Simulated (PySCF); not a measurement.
Isomers of C8H15P.

All values: PBE0/pcSseg-1 (PySCF) at GFN2-xTB geometries, gas phase, one conformer each.

(1) Rank by the lowest IAO charge on any atom, highest value first.
A. `[CH3:1][CH:2]=[P@:3]1([CH2:4][CH3:5])[CH:6]=[CH:7][CH2:8][CH2:9]1` with C2–P3–C4–C5 -170°, C2–P3–C6–C7 -148°, C6–C7–C8–C9 10°, C7–C8–C9–P3 -15°, C2–P3–C9–C8 132°
B. `CC#CP(C)C(C)(C)C`
C. `[CH2:1]=[CH:2][CH2:3][P@@:4](=[CH2:5])([CH:6]=[CH2:7])[CH2:8][CH3:9]` with C1–C2–C3–P4 102°, C2–C3–P4–C5 -73°, C3–P4–C6–C7 138°, C3–P4–C8–C9 61°
D. `[CH2:1]=[CH:2][P:3]([CH:4]=[CH2:5])[C:6]([CH3:7])([CH3:8])[CH3:9]` with C1–C2–P3–C4 38°, C2–P3–C4–C5 -154°
E. `[CH3:1][C:2]1=[CH:3][CH2:4][P:5]([CH:6]([CH3:7])[CH3:8])[CH2:9]1` with C4–P5–C6–C7 -166°, C2–C3–C4–P5 14°, C3–C4–P5–C6 80°, C4–P5–C9–C2 18°, C1–C2–C9–P5 167°

(2) Rank by dipole moment, lowest first.
A. `[CH2:1]=[CH:2][P:3]([CH:4]=[CH2:5])[CH2:6][CH2:7][CH2:8][CH3:9]` with C1–C2–P3–C4 -36°, C2–P3–C4–C5 127°, C2–P3–C6–C7 173°, P3–C6–C7–C8 173°, C6–C7–C8–C9 66°
B. `[CH:1]#[C:2][P:3]([CH2:4][CH3:5])[C:6]([CH3:7])([CH3:8])[CH3:9]` with C2–P3–C4–C5 76°
C. `[CH:1]#[C:2][CH2:3][P:4]([CH3:5])[CH2:6][CH2:7][CH2:8][CH3:9]` with C2–C3–P4–C5 66°, C3–P4–C6–C7 -171°, P4–C6–C7–C8 -54°, C6–C7–C8–C9 -64°
D. `[CH3:1][CH:2]=[P@:3]1([CH2:4][CH3:5])[CH:6]=[CH:7][CH2:8][CH2:9]1` with C2–P3–C4–C5 -170°, C2–P3–C6–C7 -148°, C6–C7–C8–C9 10°, C7–C8–C9–P3 -15°, C2–P3–C9–C8 132°
E. `[CH3:1][C:2]([CH3:3])=[P:4][CH:5]1[CH2:6][CH2:7][CH2:8][CH2:9]1` with C2–P4–C5–C6 172°, P4–C5–C6–C7 86°, C5–C6–C7–C8 44°, C6–C7–C8–C9 -36°, C7–C8–C9–C5 14°
F. `[CH2:1]=[CH:2][CH2:3][P@@:4](=[CH2:5])([CH:6]=[CH2:7])[CH2:8][CH3:9]` with C1–C2–C3–P4 102°, C2–C3–P4–C5 -73°, C3–P4–C6–C7 138°, C3–P4–C8–C9 61°

(3) Rank by LUMO energy, lowest first.
A. `CC(C)(C)P(C#CC)C`
B. `[CH:1]#[C:2][P:3]([CH2:4][CH3:5])[C:6]([CH3:7])([CH3:8])[CH3:9]` with C2–P3–C4–C5 76°
C. `[CH:1]#[C:2][CH2:3][P:4]([CH3:5])[CH2:6][CH2:7][CH2:8][CH3:9]` with C2–C3–P4–C5 66°, C3–P4–C6–C7 -171°, P4–C6–C7–C8 -54°, C6–C7–C8–C9 -64°
D. `[CH3:1][CH:2]=[P@:3]1([CH2:4][CH3:5])[CH:6]=[CH:7][CH2:8][CH2:9]1` with C2–P3–C4–C5 -170°, C2–P3–C6–C7 -148°, C6–C7–C8–C9 10°, C7–C8–C9–P3 -15°, C2–P3–C9–C8 132°
E. `[CH2:1]=[CH:2][CH2:3][P:4]([CH3:5])[CH:6]1[CH2:7][CH2:8][CH2:9]1` with C1–C2–C3–P4 -112°, C2–C3–P4–C5 74°, C3–P4–C6–C7 79°, P4–C6–C7–C8 129°, C6–C7–C8–C9 -11°, C7–C8–C9–C6 11°, P4–C6–C9–C8 -129°
F. `[CH2:1]=[CH:2][CH2:3][P@@:4](=[CH2:5])([CH:6]=[CH2:7])[CH2:8][CH3:9]` with C1–C2–C3–P4 102°, C2–C3–P4–C5 -73°, C3–P4–C6–C7 138°, C3–P4–C8–C9 61°

Answers

(1) D (-0.417 e), E (-0.446 e), B (-0.603 e), A (-0.711 e), C (-0.925 e).

(2) A (1.16 D), B (1.35 D), C (1.51 D), E (1.68 D), F (2.86 D), D (3.48 D).

(3) F (-0.60 eV), D (-0.41 eV), B (0.16 eV), E (0.30 eV), A (0.51 eV), C (0.75 eV).

All values together:

| SMILES | μ (D) | HOMO (eV) | LUMO (eV) | lowest IAO charge (e) | highest IAO charge (e) | lowest Hirshfeld charge (e) | highest Hirshfeld charge (e) |
| --- | --- | --- | --- | --- | --- | --- | --- |
| C=CP1CCCCCC1 | 1.23 | -6.39 | -0.11 | -0.436 (C) | +0.472 (P) | -0.114 (C) | +0.153 (P) |
| CC#CP(C)C(C)(C)C | 1.61 | -6.30 | 0.51 | -0.603 (C) | +0.528 (P) | -0.164 (C) | +0.177 (P) |
| C#CCP(C)CCCC | 1.51 | -6.63 | 0.75 | -0.611 (C) | +0.502 (P) | -0.168 (C) | +0.175 (P) |
| CC1=CCP(C(C)C)C1 | 1.47 | -6.49 | 0.56 | -0.446 (C) | +0.447 (P) | -0.123 (C) | +0.144 (P) |
| CC=[P@]1(CC)C=CCC1 | 3.48 | -4.66 | -0.41 | -0.711 (C) | +1.119 (P) | -0.249 (C) | +0.350 (P) |
| C#CP(CC)C(C)(C)C | 1.35 | -6.60 | 0.16 | -0.420 (C) | +0.517 (P) | -0.125 (C) | +0.189 (P) |
| CC1=CCCP1C(C)C | 1.39 | -6.25 | 0.18 | -0.434 (C) | +0.442 (P) | -0.125 (C) | +0.139 (P) |
| C=CCP(C)C1CCC1 | 1.21 | -6.56 | 0.30 | -0.610 (C) | +0.481 (P) | -0.170 (C) | +0.150 (P) |
| C=CC[P@@](=C)(C=C)CC | 2.86 | -5.11 | -0.60 | -0.925 (C) | +1.193 (P) | -0.322 (C) | +0.371 (P) |
| C=CP(C=C)C(C)(C)C | 1.21 | -6.33 | -0.35 | -0.417 (C) | +0.493 (P) | -0.127 (C) | +0.159 (P) |
| C=CP(C=C)CCCC | 1.16 | -6.49 | -0.26 | -0.428 (C) | +0.515 (P) | -0.119 (C) | +0.156 (P) |
| CC(C)=PC1CCCC1 | 1.68 | -6.51 | -1.07 | -0.421 (C) | +0.271 (P) | -0.124 (C) | +0.069 (P) |

Conformers: `[CH2:1]=[CH:2][P:3]1[CH2:4][CH2:5][CH2:6][CH2:7][CH2:8][CH2:9]1` with C1–C2–P3–C4 -175°, C2–P3–C4–C5 176°, P3–C4–C5–C6 36°, C4–C5–C6–C7 54°, C5–C6–C7–C8 -101°; `[CH:1]#[C:2][CH2:3][P:4]([CH3:5])[CH2:6][CH2:7][CH2:8][CH3:9]` with C2–C3–P4–C5 66°, C3–P4–C6–C7 -171°, P4–C6–C7–C8 -54°, C6–C7–C8–C9 -64°; `[CH3:1][C:2]1=[CH:3][CH2:4][P:5]([CH:6]([CH3:7])[CH3:8])[CH2:9]1` with C4–P5–C6–C7 -166°, C2–C3–C4–P5 14°, C3–C4–P5–C6 80°, C4–P5–C9–C2 18°, C1–C2–C9–P5 167°; `[CH3:1][CH:2]=[P@:3]1([CH2:4][CH3:5])[CH:6]=[CH:7][CH2:8][CH2:9]1` with C2–P3–C4–C5 -170°, C2–P3–C6–C7 -148°, C6–C7–C8–C9 10°, C7–C8–C9–P3 -15°, C2–P3–C9–C8 132°; `[CH:1]#[C:2][P:3]([CH2:4][CH3:5])[C:6]([CH3:7])([CH3:8])[CH3:9]` with C2–P3–C4–C5 76°; `[CH3:1][C:2]1=[CH:3][CH2:4][CH2:5][P:6]1[CH:7]([CH3:8])[CH3:9]` with C5–P6–C7–C8 -154°, C2–C3–C4–C5 -15°, C3–C4–C5–P6 21°, C4–C5–P6–C7 81°, C1–C2–P6–C5 -165°; `[CH2:1]=[CH:2][CH2:3][P:4]([CH3:5])[CH:6]1[CH2:7][CH2:8][CH2:9]1` with C1–C2–C3–P4 -112°, C2–C3–P4–C5 74°, C3–P4–C6–C7 79°, P4–C6–C7–C8 129°, C6–C7–C8–C9 -11°, C7–C8–C9–C6 11°, P4–C6–C9–C8 -129°; `[CH2:1]=[CH:2][CH2:3][P@@:4](=[CH2:5])([CH:6]=[CH2:7])[CH2:8][CH3:9]` with C1–C2–C3–P4 102°, C2–C3–P4–C5 -73°, C3–P4–C6–C7 138°, C3–P4–C8–C9 61°; `[CH2:1]=[CH:2][P:3]([CH:4]=[CH2:5])[C:6]([CH3:7])([CH3:8])[CH3:9]` with C1–C2–P3–C4 38°, C2–P3–C4–C5 -154°; `[CH2:1]=[CH:2][P:3]([CH:4]=[CH2:5])[CH2:6][CH2:7][CH2:8][CH3:9]` with C1–C2–P3–C4 -36°, C2–P3–C4–C5 127°, C2–P3–C6–C7 173°, P3–C6–C7–C8 173°, C6–C7–C8–C9 66°; `[CH3:1][C:2]([CH3:3])=[P:4][CH:5]1[CH2:6][CH2:7][CH2:8][CH2:9]1` with C2–P4–C5–C6 172°, P4–C5–C6–C7 86°, C5–C6–C7–C8 44°, C6–C7–C8–C9 -36°, C7–C8–C9–C5 14°.

Cost: 12 timed runs behind this (PBE0/pcSseg-1 NMR shielding; inputs of 24 atoms) took 43 s to 2.8 min of wall time each (median 54 s), on one thread of various Arm Neoverse processors (where recorded). Some hosts were shared with other jobs, which can slow a run.
